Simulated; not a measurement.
Final energies of [SnCl3]+ ([Cl][Sn+]([Cl])[Cl]) in kcal/mol relative to the state "singlet", each level at its own relaxed geometry (unnamed code in def2-TZVP with def2 ECPs; open shells unrestricted; singlets unrestricted at PBE, unrestricted at r2SCAN, unrestricted at B3LYP (VWN5), unrestricted at PBE0). A few starts can't show that the lowest structure is among them.

The multiplicity alone is fixed; the levels may sit in different spatial states of the open shells.

The structure taken as zero, at PBE0/def2-TZVP with def2 ECPs:

```xyz
4

Sn    -0.0001     0.0000     0.0000
Cl     2.1734    -0.2718    -0.4071
Cl    -0.9297    -0.9673     1.7787
Cl    -1.2438     1.2391    -1.3716
```
Charge +1, spin multiplicity 1.

```csv
state,ends at PBE0 as,PBE,r2SCAN,B3LYP (VWN5),PBE0
singlet,"bonds of the start, trigonal planar (D3h)",0.0,0.0,0.0,0.0
triplet,"bonds of the start, pyramidal, angles summing to 295°, with a short Cl···Cl contact of 2.70 Å (Cs)",41.4,43.5,43.3,47.5
```

Spin–orbit coupling is left out, which matters for heavy atoms.
